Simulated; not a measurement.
Values are calculated unless marked as measured or tabulated.
Q: The nobelium ion No3+ is in [Rn] 5f13. Level of theory: scalar-relativistic Kohn-Sham, BLYP, spin-polarised, spherical densities, finite nucleus; Fermi nuclear charge, rms radius of each element as measured or else 0.836 A^(1/3) + 0.57 fm (a radial shooting solver on a logarithmic mesh with Libxc functionals). Open shells are filled with parallel spins first. One electron is removed from 5f, 5d, 6p, 6s in turn, with full relaxation. Which removal costs least, and what does each cost?

A: 5f 44.567 eV; 6p 60.910 eV; 6s 101.20 eV; 5d 187.31 eV. The 5f electron leaves first.

Timing: 5 timed runs behind this needed 0.45 to 0.46 s of wall time each (median 0.46 s), on one thread (processor not recorded).
